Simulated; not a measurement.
Reactions of H$_{5}$O$_{2}$SSbSi (`[OH][Sb]([OH])[SiH2]S`).

Computed with an electronic-structure code on PBE0-D4/def2-TZVP structures; ΔE is electronic, products minus reactants. CBS: MP2 limit from def2 TZ/QZ plus the TZ coupled-cluster correction, frozen cores. This one scheme is used for every species. Functionals use def2-TZVPP. def2 core potentials past Kr. For Sb outer-core shells are correlated without core-valence functions, which leaves a few kJ/mol of doubt a bond. One conformer a species, not always the lowest.

```json
{"reaction": "`[OH][Sb]([OH])[SiH2]S` + `C=N` → `C=N[SiH2]S` + `[OH][SbH][OH]`", "CCSD/CBS(def2) (eV)": "-0.10", "B2PLYP (eV)": "-0.13", "PBE-D4 (eV)": "0.10", "ωB97M-V (eV)": "-0.10"}
{"reaction": "`[OH][Sb]([OH])[SiH2]S` + `CNC` → `CN(C)[SiH2]S` + `[OH][SbH][OH]`", "CCSD/CBS(def2) (eV)": "-0.31", "B2PLYP (eV)": "-0.30", "PBE-D4 (eV)": "-0.10", "ωB97M-V (eV)": "-0.31"}
{"reaction": "`[OH][Sb]([OH])[SiH2]S` + `OCO` → `OCO[SiH2]S` + `[OH][SbH][OH]`", "CCSD/CBS(def2) (eV)": "-0.70", "B2PLYP (eV)": "-0.71", "PBE-D4 (eV)": "-0.42", "ωB97M-V (eV)": "-0.71"}
{"reaction": "`[OH][Sb]([OH])[SiH2]S` + `BNC` → `BN(C)[SiH2]S` + `[OH][SbH][OH]`", "CCSD/CBS(def2) (eV)": "-0.06", "B2PLYP (eV)": "-0.03", "PBE-D4 (eV)": "0.19", "ωB97M-V (eV)": "-0.05"}
{"reaction": "`[OH][Sb]([OH])[SiH2]S` + `OCS` → `SCO[SiH2]S` + `[OH][SbH][OH]`", "CCSD/CBS(def2) (eV)": "-0.79", "B2PLYP (eV)": "-0.81", "PBE-D4 (eV)": "-0.56", "ωB97M-V (eV)": "-0.80"}
{"reaction": "`[OH][Sb]([OH])[SiH2]S` + H₂S → `S[SiH2]S` + `[OH][SbH][OH]`", "CCSD/CBS(def2) (eV)": "-0.28", "B2PLYP (eV)": "-0.28", "PBE-D4 (eV)": "-0.14", "ωB97M-V (eV)": "-0.27"}
```

Question: Give the CCSD(T)/CBS values in the same order. (Best estimate.)

Answer: The calculation gave: -0.05, -0.28, -0.65, -0.04, -0.76, -0.24 eV.

Largest T1 diagnostic: 0.015, for `[OH][SbH][OH]`.

Wall times of runs on species here (3 to 14 atoms): PBE-D4/def2-TZVPP single point (14 runs), 0.2 to 3.6 s each; PBE0-D4/def2-TZVPP single point (14 runs), 0.25 to 4.8 s each; B97M-V/def2-TZVPP single point (9 runs), 0.55 to 9 s each; PBE0-D4/def2-TZVP relaxation (14 runs), 0.6 s to 2.9 min each; CCSD(T)/def2-TZVPP single point (14 runs), 0.3 s to 14 min each; PBE0-D4/def2-TZVP vibrational analysis (9 runs), 2.9 s to 3.5 min each. They ran on 2 to 4 threads of various AMD EPYC, Arm Neoverse and Intel Xeon processors (where recorded). Some hosts were shared with other jobs. The program was a development build.
